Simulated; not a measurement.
Cost and error against full CI for [BFH]+ (multiplicity 1, 20 basis functions): one start relaxed (with any descent from a saddle) and its vibrations computed at each level with the program in 6-31G; correlated levels with the program's default frozen cores. Costs are ratios of processor time on one shared machine, given to one figure, and levels within a factor of 2 count as equal; they include the program's searches for a lower electronic state, finite-difference vibrations and, for the cheapest levels, a share of start-up time; FCI started from a pre-relaxed geometry, so its cost is a lower bound. The cheapest run took about 6 core-seconds; the ratios of the correlated levels grow steeply with the size of the molecule.

End geometry at FCI (restricted):

```xyz
3

B     -0.0288    -0.0007     0.0002
F      1.2395     0.0268    -0.0092
H     -1.2106    -0.0262     0.0090
```
Charge +1, spin multiplicity 1.

```tsv
level	relative cost	geometry steps	largest bond-length error (Å)	mean absolute wavenumber error, modes matched by rank (cm⁻¹)
HF	1	7	0.021	105
MP2	1	6	0.008	37
B3LYP (VWN5)	1	6	0.014	26
FCI	800	3	zero by definition	zero by definition
```

FCI costs about 800 times the cheapest level here. Below it, the mean wavenumber error runs from 26 cm⁻¹ (B3LYP (VWN5)) to 105 cm⁻¹ (HF).

Full CI is exact within this basis and frozen core, and small bases are far from the limit.

FCI: Full CI is exact only within this basis and frozen core, and gives the lowest state of the symmetry of its starting determinant.
